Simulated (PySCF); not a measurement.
The PySCF input:
```python
from pyscf import gto, scf, dft
from pyscf.prop import polarizability

mol = gto.M(
    atom='''
B    -0.589798   -0.099154    0.840430
H    -1.510874   -0.380276    1.513981
C     0.702699    0.601330    1.443577
H     1.596110   -0.001741    1.286108
H     0.617923    0.774572    2.513065
H     0.890527    1.567148    0.976040
N    -0.679173   -0.405085   -0.504147
C     0.292715   -0.174380   -1.548427
H    -1.511281   -0.850439   -0.864031
H    -0.119668    0.473354   -2.327998
H     0.595712   -1.117319   -2.013624
H     1.172263    0.304360   -1.127567
''',
    basis='6-31g',
    charge=0,
    spin=0,
    verbose=4,
)

mf = dft.RKS(mol)
mf.xc = 'pbe'
mf.kernel()
alpha = mf.Polarizability().polarizability()[2, 2]
print('alpha_zz =', alpha)
```

Question: Estimate the HOMO-LUMO gap that PySCF with PBE/6-31G, polarisability returns for this input.

Answer: 6.32 eV

Question: What polarisability along z does PBE/6-31G, polarisability give?

Answer: 51.1 bohr³

Question: Give the nuclear repulsion energy at the level PBE/6-31G, polarisability.

Answer: 116.7404 Eh

Question: What Mulliken (on the basis functions themselves) charges in atom order does PBE/6-31G, polarisability give?

Answer: B1 0.34, H2 -0.05, C3 -0.65, H4 0.15, H5 0.15, H6 0.15, N7 -0.58, C8 -0.32, H9 0.30, H10 0.16, H11 0.16, H12 0.18

Question: What is the computed total energy (PBE/6-31G, polarisability)?

Answer: -160.394942 Ha
